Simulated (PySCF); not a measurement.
# One change at a time: excitation energies

Method used: TDDFT CAM-B3LYP/def2-SVPD, vertical, gas phase, core orbitals frozen in the response in PySCF. Geometries: GFN2-xTB; one conformer of each isolated species. Triplets are in the Tamm–Dancoff approximation. 'Strongest' means the level of largest summed f among the lowest 8 singlets; it needn't be the same kind of state in each.

Parent: `C#C[Si@]1(F)C=C[SiH2]1`, with lowest singlet excitation energy 5.53 eV, energy of the strongest computed level 6.71 eV, HOMO energy -9.17 eV, oscillator strength of the strongest level 0.12, HOMO–LUMO gap 9.13 eV. Its spectrum: 224 nm (f 0.002); 208 nm (f 0.007); 206 nm (f 0.004); 202 nm (f 0.015); 196 nm (f 0.005).

Task: Order the derivatives by their lowest singlet excitation, lowest first, with the shift from the parent.
A. H on C replaced by CH2F: `C#C[Si@]1(F)C=C(CF)[SiH2]1`
B. H on C replaced by CN: `C#C[Si@]1(F)C=C(C#N)[SiH2]1`
C. H on C replaced by CH2Cl: `C#C[Si@]1(F)C=C(CCl)[SiH2]1`
D. H on C replaced by CH=NH: `[H]/N=C/C1=C[Si@](F)(C#C)[SiH2]1`
E. H on C replaced by ethynyl: `C#CC1=C[Si@@](F)(C#C)[SiH2]1`

Result: D (shift -1.06 eV), E (shift -0.91 eV), B (shift -0.46 eV), C (shift -0.03 eV), A (shift +0.05 eV).

```json
{"change": "H on C replaced by ethynyl", "SMILES": "C#CC1=C[Si@@](F)(C#C)[SiH2]1", "Δ S1 (eV)": "-0.91", "Δ strongest (eV)": "-1.50", "Δ HOMO (eV)": "+0.37", "Δ f (strongest)": "+0.08", "Δ gap (eV)": "-1.06"}
{"change": "H on C replaced by CN", "SMILES": "C#C[Si@]1(F)C=C(C#N)[SiH2]1", "Δ S1 (eV)": "-0.46", "Δ strongest (eV)": "-1.02", "Δ HOMO (eV)": "-0.55", "Δ f (strongest)": "+0.01", "Δ gap (eV)": "-0.68"}
{"change": "H on C replaced by CH2Cl", "SMILES": "C#C[Si@]1(F)C=C(CCl)[SiH2]1", "Δ S1 (eV)": "-0.03", "Δ strongest (eV)": "-0.23", "Δ HOMO (eV)": "-0.07", "Δ f (strongest)": "+0.02", "Δ gap (eV)": "-0.17"}
{"change": "H on C replaced by CH2F", "SMILES": "C#C[Si@]1(F)C=C(CF)[SiH2]1", "Δ S1 (eV)": "+0.05", "Δ strongest (eV)": "-0.24", "Δ HOMO (eV)": "-0.08", "Δ f (strongest)": "-0.01", "Δ gap (eV)": "0.00"}
{"change": "H on C replaced by CH=NH", "SMILES": "[H]/N=C/C1=C[Si@](F)(C#C)[SiH2]1", "Δ S1 (eV)": "-1.06", "Δ strongest (eV)": "-1.01", "Δ HOMO (eV)": "+0.06", "Δ f (strongest)": "+0.10", "Δ gap (eV)": "-0.90"}
```

S1 falls most with H on C replaced by CH=NH (-1.06 eV), and it rises most with H on C replaced by CH2F (+0.05 eV). S1 is simply the lowest singlet of each species and needn't be the same kind of state throughout. Over these 5 changes the shifts of S1 and of the HOMO–LUMO gap correlate with r = 0.96.

Run times: 6 timed runs behind this (TDDFT CAM-B3LYP/def2-SVPD; inputs of 12 to 15 atoms) took 60 s to 2.6 min of wall time each (median 2.1 min), on one thread of AMD EPYC or Arm Neoverse N1. The hosts were shared with other jobs.
